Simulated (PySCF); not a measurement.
A series of related molecules.

All values: PBE0/pcSseg-1 (PySCF) at GFN2-xTB geometries, gas phase, one conformer each.

Problem. Rank by dipole moment, highest first.
A. `[CH3:1][CH2:2][CH2:3][P@@:4]1(=[O:5])[CH:6]=[C:7]1[CH2:8][CH3:9]` with C1–C2–C3–P4 60°, C2–C3–P4–O5 51°, C6–C7–C8–C9 0°
B. `[CH3:1][CH2:2][CH2:3][P@@:4]1(=[NH:5])[CH:6]=[C:7]1[CH2:8][CH3:9]` with C1–C2–C3–P4 -175°, C2–C3–P4–N5 107°, C6–C7–C8–C9 7°
C. `[CH3:1][CH2:2][CH2:3][P:4]1[CH:5]=[C:6]1[CH2:7][CH3:8]` with C1–C2–C3–P4 -63°, C2–C3–P4–C5 113°, C5–C6–C7–C8 -10°
D. `[CH3:1][CH2:2][CH2:3][P@@:4]1(=[S:5])[CH:6]=[C:7]1[CH2:8][CH3:9]` with C1–C2–C3–P4 60°, C2–C3–P4–S5 51°, C6–C7–C8–C9 3°

Solution. D (4.82 D), A (4.18 D), B (3.48 D), C (1.83 D).

Problem. Rank by HOMO energy, lowest first.
A. `C(C)C[P@]1(=C)C=C1CC`
B. `CCC[P@@]1(=O)C=C1CC`
C. `CCCP1C=C1CC`
D. `CCC[P@@]1(=N)C=C1CC`

Solution. B (-7.01 eV), C (-6.28 eV), D (-6.01 eV), A (-5.17 eV).

Problem. Rank by the highest IAO charge on any atom, highest value first.
A. `C(C[P@@]1(=S)C=C1CC)C`
B. `C([P@]1(C=C1CC)=N)CC`
C. `CCCP1C=C1CC`
D. `C=[P@@]1(CCC)C=C1CC`
E. `CCC[P@@]1(=O)C=C1CC`

Solution. E (+1.445 e), B (+1.297 e), D (+1.112 e), A (+1.001 e), C (+0.392 e).

All values together:

```json
{"SMILES": "CCCP1C=C1CC", "change": "parent", "formula": "C7H13P", "μ (D)": "1.83", "HOMO (eV)": "-6.28", "LUMO (eV)": "0.07", "lowest IAO charge (e)": "-0.447 (C)", "highest IAO charge (e)": "+0.392 (P)", "lowest Hirshfeld charge (e)": "-0.129 (C)", "highest Hirshfeld charge (e)": "+0.095 (P)"}
{"SMILES": "C=[P@@]1(CCC)C=C1CC", "change": "phosphine turned into its methylene ylide", "formula": "C8H15P", "μ (D)": "3.35", "HOMO (eV)": "-5.17", "LUMO (eV)": "-0.23", "lowest IAO charge (e)": "-0.881 (C)", "highest IAO charge (e)": "+1.112 (P)", "lowest Hirshfeld charge (e)": "-0.311 (C)", "highest Hirshfeld charge (e)": "+0.315 (P)"}
{"SMILES": "CCC[P@@]1(=N)C=C1CC", "change": "phosphine turned into its imine (P=NH)", "formula": "C7H14NP", "μ (D)": "3.48", "HOMO (eV)": "-6.01", "LUMO (eV)": "-0.17", "lowest IAO charge (e)": "-0.962 (N)", "highest IAO charge (e)": "+1.297 (P)", "lowest Hirshfeld charge (e)": "-0.404 (N)", "highest Hirshfeld charge (e)": "+0.350 (P)"}
{"SMILES": "CCC[P@@]1(=S)C=C1CC", "change": "phosphine turned into its sulfide", "formula": "C7H13PS", "μ (D)": "4.82", "HOMO (eV)": "-6.25", "LUMO (eV)": "-0.49", "lowest IAO charge (e)": "-0.589 (S)", "highest IAO charge (e)": "+1.001 (P)", "lowest Hirshfeld charge (e)": "-0.318 (S)", "highest Hirshfeld charge (e)": "+0.294 (P)"}
{"SMILES": "CCC[P@@]1(=O)C=C1CC", "change": "phosphine turned into its oxide", "formula": "C7H13OP", "μ (D)": "4.18", "HOMO (eV)": "-7.01", "LUMO (eV)": "-0.29", "lowest IAO charge (e)": "-0.898 (O)", "highest IAO charge (e)": "+1.445 (P)", "lowest Hirshfeld charge (e)": "-0.394 (O)", "highest Hirshfeld charge (e)": "+0.384 (P)"}
```

Conformers: `[CH3:1][CH2:2][CH2:3][P:4]1[CH:5]=[C:6]1[CH2:7][CH3:8]` with C1–C2–C3–P4 -63°, C2–C3–P4–C5 113°, C5–C6–C7–C8 -10°; `[CH2:1]=[P@@:2]1([CH2:3][CH2:4][CH3:5])[CH:6]=[C:7]1[CH2:8][CH3:9]` with C1–P2–C3–C4 -147°, P2–C3–C4–C5 66°, C6–C7–C8–C9 118°; `[CH3:1][CH2:2][CH2:3][P@@:4]1(=[NH:5])[CH:6]=[C:7]1[CH2:8][CH3:9]` with C1–C2–C3–P4 -175°, C2–C3–P4–N5 107°, C6–C7–C8–C9 7°; `[CH3:1][CH2:2][CH2:3][P@@:4]1(=[S:5])[CH:6]=[C:7]1[CH2:8][CH3:9]` with C1–C2–C3–P4 60°, C2–C3–P4–S5 51°, C6–C7–C8–C9 3°; `[CH3:1][CH2:2][CH2:3][P@@:4]1(=[O:5])[CH:6]=[C:7]1[CH2:8][CH3:9]` with C1–C2–C3–P4 60°, C2–C3–P4–O5 51°, C6–C7–C8–C9 0°.

Problem. Give the shifts from the parent, `CCCP1C=C1CC`.

Solution. 
| SMILES | change in μ (D) | change in HOMO (eV) | change in LUMO (eV) |
| --- | --- | --- | --- |
| C=[P@@]1(CCC)C=C1CC | +1.52 | +1.11 | -0.30 |
| CCC[P@@]1(=N)C=C1CC | +1.65 | +0.27 | -0.24 |
| CCC[P@@]1(=S)C=C1CC | +2.99 | +0.03 | -0.56 |
| CCC[P@@]1(=O)C=C1CC | +2.35 | -0.73 | -0.36 |

Run times: 5 timed runs behind this (PBE0/pcSseg-1 NMR shielding; inputs of 21 to 24 atoms) took 47 s to 2.6 min of wall time each (median 78 s), on one thread of Arm Neoverse V1 (where recorded). Some hosts were shared, so the times are rough.
